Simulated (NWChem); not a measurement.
System: BNH4OCl2; SMILES of its parts N.OB(Cl)Cl

Here is an NWChem input.

```
start job
memory heap 200 mb stack 900 mb global 1100 mb
geometry units angstroms noautosym nocenter noautoz
  B     -0.311474     0.000218     0.164478
  Cl     0.791998     1.488225    -0.020251
  Cl     0.671106    -1.578355     0.077395
  O     -1.264442     0.069796     1.180626
  H     -0.857568     0.071379     2.051336
  N     -1.200168    -0.006903    -1.187615
  H     -1.825242    -0.816269    -1.178540
  H     -0.597599    -0.057910    -2.010110
  H     -1.756458     0.850106    -1.232077
end
basis spherical
  B library 6-31g*
  Cl library 6-31g*
  O library 6-31g*
  H library 6-31g*
  N library 6-31g*
end
dft
  xc b3lyp
  iterations 150
end
property
  shielding 8 1 2 3 4 5 6 7 8
end
task dft property
```

NWChem printed, in part:

```
             Northwest Computational Chemistry Package (NWChem) 7.3.0
             --------------------------------------------------------

                             Geometry "geometry" -> ""
                             -------------------------

 Output coordinates in angstroms (scale by  1.889725989 to convert to a.u.)

  No.       Tag          Charge          X              Y              Z
 ---- ---------------- ---------- -------------- -------------- --------------
    1 B                    5.0000    -0.31147400     0.00021800     0.16447800
    2 Cl                  17.0000     0.79199800     1.48822500    -0.02025100
    3 Cl                  17.0000     0.67110600    -1.57835500     0.07739500
    4 O                    8.0000    -1.26444200     0.06979600     1.18062600
    5 H                    1.0000    -0.85756800     0.07137900     2.05133600
    6 N                    7.0000    -1.20016800    -0.00690300    -1.18761500
    7 H                    1.0000    -1.82524200    -0.81626900    -1.17854000
    8 H                    1.0000    -0.59759900    -0.05791000    -2.01011000
    9 H                    1.0000    -1.75645800     0.85010600    -1.23207700

 Effective nuclear repulsion energy (a.u.)     285.6867676636

                              NWChem Property Module
                              ----------------------

  itol2e modified to match energy
  convergence criterion.

                                 NWChem DFT Module
                                 -----------------

 Summary of "ao basis" -> "ao basis" (spherical)
 ------------------------------------------------------------------------------
       Tag                 Description            Shells   Functions and Types
 ---------------- ------------------------------  ------  ---------------------
 B                           6-31g*                  6       14   3s2p1d
 Cl                          6-31g*                  8       18   4s3p1d
 O                           6-31g*                  6       14   3s2p1d
 H                           6-31g*                  2        2   2s
 N                           6-31g*                  6       14   3s2p1d

  itol2e modified to match energy
  convergence criterion.

[...]

          -----------------------------------------
          Chemical Shielding Tensors (GIAO, in ppm)
          -----------------------------------------

                                NWChem CPHF Module
                                ------------------

  scftype          =     RHF
  nclosed          =       29
  nopen            =        0
  variables        =     1653
  # of vectors     =        3
  tolerance        = 0.10D-03
  level shift      = 0.00D+00
  max iterations   =       50
  max subspace     =       30

 SCF residual:    1.0538937609424059E-004

Iterative solution of linear equations
  No. of variables     1653
  No. of equations        3
  Maximum subspace       30
        Iterations       50
       Convergence  1.0D-04

   iter   nsub   residual    time
   ----  ------  --------  ---------
     1      3    2.56D-01      67.6
     2      6    1.01D-02      75.5
     3      9    5.44D-04      83.4
     4     12    2.33D-05      93.8

      Atom:    1  B
        Diamagnetic
    195.8565     -0.0740      0.1735
     -0.0740    194.4155      0.0194
      0.1735      0.0194    195.5690

        Paramagnetic
    -89.1506     -0.2003    -14.8797
     -0.2003    -84.1277      0.2556
    -14.8797      0.2556    -96.7441

        Total Shielding Tensor
    106.7059     -0.2743    -14.7061
     -0.2743    110.2878      0.2750
    -14.7061      0.2750     98.8249

           isotropic =     105.2729
          anisotropy =      19.1049

          Principal Components and Axis System
                 1           2           3
              118.0095    110.2688     87.5404

      1         0.7923      0.0409      0.6087
      2        -0.0498      0.9988     -0.0023
      3        -0.6081     -0.0285      0.7934

      Atom:    2  Cl
        Diamagnetic
   1147.8292      5.0004     -0.0720
      5.0004   1151.6819     -0.4446
     -0.0720     -0.4446   1144.2532

        Paramagnetic
   -292.6352     87.5561    -29.2470
     87.5561   -162.5947    -14.6905
    -29.2470    -14.6905   -379.3500

        Total Shielding Tensor
    855.1940     92.5565    -29.3189
     92.5565    989.0872    -15.1350
    -29.3189    -15.1350    764.9032

           isotropic =     869.7281
          anisotropy =     253.9225

          Principal Components and Axis System
                 1           2           3
             1039.0098    814.8568    755.3178

      1         0.4600      0.8181      0.3451
      2         0.8825     -0.4641     -0.0761
      3        -0.0979     -0.3396      0.9355

      Atom:    3  Cl
        Diamagnetic
   1147.0705     -4.6294      0.2444
     -4.6294   1152.4675     -0.0641
      0.2444     -0.0641   1144.2311

        Paramagnetic
   -305.7279    -78.2934    -23.5728
    -78.2934   -148.7646      2.4027
    -23.5728      2.4027   -379.7912

        Total Shielding Tensor
    841.3426    -82.9228    -23.3284
    -82.9228   1003.7029      2.3387
    -23.3284      2.3387    764.4399

           isotropic =     869.8285
          anisotropy =     253.7982

          Principal Components and Axis System
                 1           2           3
             1039.0272    814.8090    755.6491

      1        -0.3906      0.8472      0.3602
      2         0.9196      0.3765      0.1117
      3         0.0410     -0.3749      0.9262

      Atom:    4  O
        Diamagnetic
    390.8554     -0.9292     -8.9309
     -0.9292    376.0251      1.3179
     -8.9309      1.3179    412.2431

        Paramagnetic
   -141.1808      1.1409     16.3306
      1.1409   -114.9938     -1.8910
     16.3306     -1.8910   -161.8243

[...]
```

Level: B3LYP/6-31G* (spherical d), GIAO. Structure relaxed at the PBE0/def2-SVP level. The printed shielding anisotropy is the first printed principal value minus the mean of the other two.
